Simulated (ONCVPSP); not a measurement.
**Pseudopotential generation for Pa: ONCV, LDA (Perdew-Wang 92), scalar-relativistic.**

Pa, optimised norm-conserving Vanderbilt (ONCV), made with ONCVPSP 4.0.1 (LDA (Perdew-Wang 92), scalar-relativistic). Core [Xe] 4f14 5d10, reference 5f2 6s2 6p6 6d1 7s2. Waves: 6s+7s: rc 2.65 bohr, ncon 3, nbas 6, qcut 5 1/bohr, 2 projectors; 6p: rc 2.78 bohr, ncon 4, nbas 8, qcut 3.6 1/bohr, 2 projectors, debl 3.6 Ha; 6d: rc 4.00 bohr, ncon 4, nbas 9, qcut 3.2 1/bohr, 2 projectors, debl 1.8 Ha; 5f: rc 1.85 bohr, ncon 4, nbas 9, qcut 7.6 1/bohr, local. Local part: the f channel. Core correction: Teter function, fcfact 1.75, rcfact 1.15.

Poles of the logarithmic derivatives, all-electron (AE) and pseudo (PS). Narrow ghost or core levels that the grid stepped over were put in at their known energies. s: poles at -1.6, 2.2 (AE) and -1.6, -1.6, 2.1 (PS) Ha. p: poles at -0.6, 2.8 (AE) and -0.6, 2.8 (PS) Ha. d: poles at 0.1, 1.5, 3.8 (AE) and 0.1, 1.5, 4.1 (PS) Ha. f: poles at 0.6 (AE) and 0.6 (PS) Ha. Test radii: s 2.69, p 2.82, d 4.06, f 1.88 bohr.

* Cutoffs needed: 27 Ha and 55 Ha (the cutoffs (Ha) at which the residual kinetic energy of the hardest occupied pseudo-wave falls to 1 and 0.1 mHa per electron)
* Ghost test: ghosts flagged at negative energy: s at -44.0 eV; GHOST(+) flagged for d at 1.19 eV, p at 76.1 eV; a true bound ghost makes a file unfit for plane-wave use
* Configuration tests: 1 of 4 tests not solved or not reliable
* rms error of d²Exc/dni dnj: 6.19 mHa without and 4.43 mHa with the model core

Cost: the ONCVPSP run behind this took 6.1 s (wall time) on one thread (processor not recorded).
